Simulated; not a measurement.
Results of a calculation; reference values are marked as such.
The rutherfordium ion Rf2+, configuration [Hg] 5f14 6p5 7s2 6f1 (not the ground configuration).

Level of theory: Dirac Kohn-Sham, exchange-only PBE, spin-unpolarised, spherical densities, point nucleus; open shells fill j = l - 1/2 first (a radial shooting solver on a logarithmic mesh with Libxc functionals).

Energy parts (Ry):
part                    energy
total              -77539.9739
kinetic            104081.4037
electron-nucleus  -208525.4061
Hartree             28102.5286
exchange            -1198.5001

Orbitals (lengths in bohr, moments of r in powers of bohr; r(90%) holds 90 % of the orbital's charge):
orbital  occ.  eigenvalue (Ry)      <r^2>  r(90%)  small-component weight
1s1/2       2        -11599.05  0.0001798  0.0211                1.72e-01
2s1/2       2        -2277.046   0.002595  0.0738                4.17e-02
2p1/2       2        -2201.838   0.001733  0.0632                4.18e-02
2p3/2       4        -1671.855   0.002888  0.0792                3.32e-02
3s1/2       2        -597.6239    0.01696   0.180                1.45e-02
3p1/2       2        -563.9147    0.01505   0.172                1.45e-02
3p3/2       4        -437.9077    0.02106   0.202                1.19e-02
3d3/2       4        -388.1624    0.01555   0.179                1.18e-02
3d5/2       6        -364.8336    0.01710   0.187                1.12e-02
4s1/2       2        -164.1849    0.07693   0.374                5.51e-03
4p1/2       2        -148.5664    0.07567   0.374                5.40e-03
4p3/2       4        -113.7610     0.1007   0.429                4.42e-03
4d3/2       4        -90.13453    0.09714   0.429                4.20e-03
4d5/2       6        -84.13376     0.1046   0.444                3.98e-03
4f5/2       6        -53.00473    0.09260   0.433                3.63e-03
4f7/2       8        -51.29973    0.09596   0.440                3.54e-03
5s1/2       2        -40.32140     0.3084   0.740                1.97e-03
5p1/2       2        -33.75930     0.3265   0.765                1.86e-03
5p3/2       4        -24.43048     0.4352   0.884                1.47e-03
5d3/2       4        -15.08981     0.5148   0.976                1.24e-03
5d5/2       6        -13.73307     0.5578    1.02                1.16e-03
5f5/2       6         -3.26694      1.003    1.43                7.00e-04
5f7/2       8         -3.04453      1.064    1.48                6.66e-04
6s1/2       2         -7.54814      1.435    1.61                5.01e-04
6p1/2       2         -5.49587      1.733    1.78                4.14e-04
6p3/2       3         -3.91711      2.489    2.14                2.87e-04
6f5/2       1         -0.45117      30.88    7.85                1.95e-05
6f7/2       0         -0.44801      31.55    7.92                1.94e-05
7s1/2       2         -1.72548      8.071    3.82                9.28e-05

The highest occupied level is 6f5/2 at -6.138 eV. The density falls to 0.001 e/bohr^3 at r = 4.77 bohr.

Run time: the run behind this took 0.18 s of wall time on one thread (processor not recorded).
